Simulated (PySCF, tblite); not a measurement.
## A complex of zinc chloride and ammonia

A gas-phase complex of zinc chloride and ammonia; neutral, singlet. The structure comes from a short search (4 tight-binding starts) and was relaxed by PBE0-D3(BJ)/def2-SVPD; another way of binding may lie lower. Frequencies by PBE0-D3(BJ)/def2-SVPD show no clear imaginary mode.

| part | name | SMILES | atoms | charge | multiplicity |
| --- | --- | --- | --- | --- | --- |
| 1 | zinc chloride | [Cl][Zn][Cl] | 1–3 | 0 | 1 |
| 2 | ammonia | N | 4–7 | 0 | 1 |

| atom | part | x (Å) | y (Å) | z (Å) |
| --- | --- | --- | --- | --- |
| Cl1 | 1 | -0.724 | 0.996 | -1.601 |
| Zn2 | 1 | 0.051 | 0.288 | 0.297 |
| Cl3 | 1 | 0.652 | -1.409 | 1.504 |
| N4 | 2 | 0.325 | 2.003 | 1.469 |
| H5 | 2 | 1.312 | 2.207 | 1.613 |
| H6 | 2 | -0.098 | 2.814 | 1.018 |
| H7 | 2 | -0.090 | 1.896 | 2.393 |

Contacts between parts, classed by geometry: Zn2···N4 2.095 Å (bond).

The parts are joined by the bond Zn2–N4, so these are energies of forming such bonds; deforming the relaxed parts to their shape in the adduct costs 7.2 kcal/mol, which the interaction energies leave out.

Interaction energies are complex less parts, with the parts frozen as they stand in it; counterpoise-corrected, in kcal/mol (PySCF).

**Question.** How strongly do the parts interact, level by level?

**Answer.** 
| level | interaction | superposition error removed |
| --- | --- | --- |
| PBE0-D3(BJ)/def2-TZVPD | -29.96 | -0.74 |
| BLYP-D3(BJ)/def2-TZVPD | -25.26 | -0.83 |

**Question.** What holds them together? Decompose the PBE0-D3(BJ)/def2-TZVPD energy: frozen parts, their antisymmetrised product, then relaxation.

**Answer.** electrostatic -65.9, Pauli repulsion +62.2, orbital relaxation -25.4, dispersion correction -1.6 kcal/mol, which sum to the value before the counterpoise correction; the Pauli term holds the exchange-correlation of the frozen density too. Of the attraction, 71 % is electrostatic, 27 % is orbital relaxation, 2 % is dispersion correction.

The parts were also relaxed and run alone, at the levels used for the complex: shieldings by PBE0/pcSseg-1; core levels by delta-SCF with SCAN, pcX-2 on the ionised atom and pcseg-1 elsewhere, spin-free X2C (2p3/2 is the spin-free 2p value less a third of a first-order spin-orbit splitting).

Values alone: shielding of Zn2 (ppm): 1723.3; shielding of N4 (ppm): 266.6; Cl1 2p3/2 core level (eV): 206.02; Cl3 2p3/2 core level (eV): 206.02; N4 1s core level (eV): 405.54.

**Question.** What does binding change?

**Answer.** 
```json
{"property": "shielding of Zn2 (ppm)", "alone": "1723.3", "in the complex": "1589.5", "change": "-133.8"}
{"property": "shielding of N4 (ppm)", "alone": "266.6", "in the complex": "237.5", "change": "-29.0"}
{"property": "Cl1 2p3/2 core level (eV)", "alone": "206.02", "in the complex": "204.75", "change": "-1.27"}
{"property": "Cl3 2p3/2 core level (eV)", "alone": "206.02", "in the complex": "204.75", "change": "-1.27"}
{"property": "N4 1s core level (eV)", "alone": "405.54", "in the complex": "408.03", "change": "+2.49"}
```

**Question.** What are the binding energy from relaxed parts (PBE0-D3(BJ)/def2-TZVPD), and ΔH and ΔG of association at 298.15 K and 1 atm?

**Answer.** -22.80 kcal/mol, -20.38 with zero-point energy; ΔH -21.0 and ΔG -13.6 kcal/mol, from harmonic vibrations by PBE0-D3(BJ)/def2-SVPD with low modes damped.

Time and hardware (inputs of 7 atoms): on one thread of Arm Neoverse N1, PBE0/pcSseg-1 NMR shielding in PySCF, 28 s. The hosts were shared with other jobs.
